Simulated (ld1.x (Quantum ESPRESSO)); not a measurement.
## hydrogen RRKJ: all-electron and pseudo phase curves

hydrogen (H), norm-conserving RRKJ (Kleinman–Bylander form), made with ld1.x (Quantum ESPRESSO) 7.5 (LDA (PZ), non-relativistic). Core none, reference 1s1. Waves: 1s (bound): rc 1.20 bohr; 2p channel at -0.05 Ry: rc 1.05 bohr. Local part: all-electron potential smoothed inside 1.20 bohr (lloc = -1). Core correction: none. rho0 = 0.02.

The phase is arctan(r·u′/u) with u = r·R(r), unwrapped; energies in Ry, scanned from -2 to 5 Ry. A pole is an energy at which the radial function vanishes at the test radius. The pseudo phase is shifted by a multiple of π to meet the all-electron one at the reference energy, and phase errors are pseudo minus all-electron; the curves can meet again beyond the range given. Levels narrower than the energy grid can be missing from the lists of poles.

Q: For each channel, where are the poles, and over which energies does the pseudopotential scatter like the atom?

A:

```tsv
channel	radius (bohr)	reference energy (Ry)	poles, all-electron	poles, pseudo	unbroken range about the reference energy with phases within 0.05 rad	phase error 1 Ry above the reference energy (rad)
s	1.29	-0.47	2.55	2.67	the whole range	+0.004
p	1.29	-0.05	none	none	the whole range	+0.000
```

Phases in the p channel:

```json
{"E (Ry)": "-2.00", "all-electron": "1.148", "pseudo": "1.148"}
{"E (Ry)": "-1.76", "all-electron": "1.135", "pseudo": "1.135"}
{"E (Ry)": "-1.52", "all-electron": "1.120", "pseudo": "1.120"}
{"E (Ry)": "-1.28", "all-electron": "1.104", "pseudo": "1.104"}
{"E (Ry)": "-1.04", "all-electron": "1.086", "pseudo": "1.086"}
{"E (Ry)": "-0.80", "all-electron": "1.067", "pseudo": "1.067"}
{"E (Ry)": "-0.56", "all-electron": "1.045", "pseudo": "1.045"}
{"E (Ry)": "-0.32", "all-electron": "1.022", "pseudo": "1.022"}
{"E (Ry)": "-0.08", "all-electron": "0.995", "pseudo": "0.995"}
{"E (Ry)": "0.16", "all-electron": "0.965", "pseudo": "0.965"}
{"E (Ry)": "0.40", "all-electron": "0.931", "pseudo": "0.931"}
{"E (Ry)": "0.64", "all-electron": "0.893", "pseudo": "0.893"}
{"E (Ry)": "0.88", "all-electron": "0.849", "pseudo": "0.849"}
{"E (Ry)": "1.12", "all-electron": "0.798", "pseudo": "0.798"}
{"E (Ry)": "1.36", "all-electron": "0.740", "pseudo": "0.740"}
{"E (Ry)": "1.60", "all-electron": "0.671", "pseudo": "0.671"}
{"E (Ry)": "1.84", "all-electron": "0.592", "pseudo": "0.592"}
{"E (Ry)": "2.08", "all-electron": "0.498", "pseudo": "0.498"}
{"E (Ry)": "2.32", "all-electron": "0.390", "pseudo": "0.390"}
{"E (Ry)": "2.56", "all-electron": "0.265", "pseudo": "0.266"}
{"E (Ry)": "2.80", "all-electron": "0.125", "pseudo": "0.125"}
{"E (Ry)": "3.04", "all-electron": "-0.028", "pseudo": "-0.027"}
{"E (Ry)": "3.28", "all-electron": "-0.187", "pseudo": "-0.186"}
{"E (Ry)": "3.52", "all-electron": "-0.345", "pseudo": "-0.344"}
{"E (Ry)": "3.76", "all-electron": "-0.495", "pseudo": "-0.493"}
{"E (Ry)": "4.00", "all-electron": "-0.631", "pseudo": "-0.630"}
{"E (Ry)": "4.24", "all-electron": "-0.751", "pseudo": "-0.750"}
{"E (Ry)": "4.48", "all-electron": "-0.856", "pseudo": "-0.855"}
{"E (Ry)": "4.72", "all-electron": "-0.946", "pseudo": "-0.944"}
{"E (Ry)": "4.96", "all-electron": "-1.022", "pseudo": "-1.021"}
```

Time and hardware: the calculation behind this took 0.29 s of wall time on one thread (processor not recorded).
